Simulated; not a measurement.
Species: Fm+. Configuration: [Rn] 5f12 7s1.

Method: scalar-relativistic Kohn-Sham, r2SCAN, spin-polarised, spherical densities, finite nucleus; open shells are filled with parallel spins first (spin-orbit coupling, left out, can overturn this in heavy ions); meta-GGA in the generalised Kohn-Sham scheme; Fermi nuclear charge, rms radius 5.89 fm (estimated from 0.836 A^(1/3) + 0.57 fm); hard spherical wall at 4 bohr; computed with a radial shooting solver on a logarithmic mesh with Libxc functionals.

Energy parts (Ry):
| part | energy |
|---|---|
| total | -69392.6590 |
| kinetic | 84796.0712 |
| electron-nucleus | -178599.2189 |
| Hartree | 25511.7847 |
| exchange-correlation | -1101.2960 |

Orbitals (lengths in bohr, moments of r in powers of bohr; <r^-3> diverges for s and p1/2; r(90%) holds 90 % of the orbital's charge):
orbital  occ.  eigenvalue (Ry)  <r^-3>      <r^2>   <1/r>  r(90%)
1s up       1        -10489.26       -  0.0002050   143.7  0.0225
1s down     1        -10489.26       -  0.0002050   143.7  0.0225
2s up       1        -2029.936       -   0.003025   33.97  0.0790
2s down     1        -2029.935       -   0.003025   33.97  0.0790
2p up       3        -1631.531   68370   0.002845   26.92  0.0789
2p down     3        -1631.530   68370   0.002845   26.92  0.0789
3s up       1        -527.1541       -    0.01941   12.41   0.191
3s down     1        -527.1237       -    0.01941   12.42   0.191
3p up       3        -418.3366   17180    0.02160   10.46   0.204
3p down     3        -418.3041   17180    0.02160   10.46   0.204
3d up       5        -335.5817    1749    0.01816   9.591   0.193
3d down     5        -335.5565    1749    0.01816   9.591   0.193
4s up       1        -141.3200       -    0.08797   5.436   0.399
4s down     1        -141.3045       -    0.08798   5.435   0.399
4p up       3        -105.8045    4724     0.1051   4.674   0.439
4p down     3        -105.7943    4722     0.1051   4.673   0.439
4d up       5        -74.11210   446.1     0.1138   4.212   0.464
4d down     5        -74.09919   446.0     0.1138   4.211   0.464
4f up       7        -42.11635   102.6     0.1078   3.868   0.467
4f down     7        -42.09014   102.6     0.1078   3.868   0.467
5s up       1        -32.66536       -     0.3619   2.499   0.801
5s down     1        -32.58490       -     0.3611   2.503   0.800
5p up       3        -21.36660    1199     0.4665   2.126   0.915
5p down     3        -21.25657    1204     0.4654   2.130   0.914
5d up       5        -10.51181   95.61     0.6296   1.788    1.08
5d down     5        -10.38108   96.01     0.6289   1.791    1.08
6s up       1         -4.78360       -      1.778   1.056    1.80
6s down     1         -4.68755       -      1.791   1.050    1.81
6p up       3         -2.19091   174.6      2.873  0.8041    2.33
6p down     3         -2.11709   173.9      2.839  0.8052    2.31
5f up       7         -0.65855   11.42      1.475   1.217    1.78
5f down     5         -0.53381   11.35      1.491   1.212    1.79
7s up       1         -0.05602       -      6.447  0.5217    3.22
6d up       0         -0.05530   8.020      5.003  0.5656    2.99
6d down     0          0.05238   8.418      4.909  0.5738    2.97
7s down     0          0.13181       -      6.422  0.5266    3.23
7p up       0          0.99251   100.8      6.811  0.5436    3.34
7p down     0          1.15928   95.54      6.954  0.5325    3.36
6f up       0          1.78432   2.750      6.712  0.5363    3.30
6f down     0          1.89470   2.757      6.812  0.5341    3.32

The highest occupied level is 7s up at -0.762 eV. The pressure on the wall is 77.4 GPa. Summed over all electrons, <r^2> = 58.57 bohr^2, which gives a Langevin (diamagnetic) susceptibility term of -46.4 x 10^-6 cm^3/mol. The spin density at the nucleus is 880.8 e/bohr^3 (1s 3.9, 2s 0.3, 3s -15.8, 4s 21.6, 5s -56.1, 6s 57.0, 7s 870.0). The electron density at the nucleus is 1.368e+07 e/bohr^3 (large components only).

Run time: the run behind this took 0.3 s of wall time on one thread (processor not recorded).
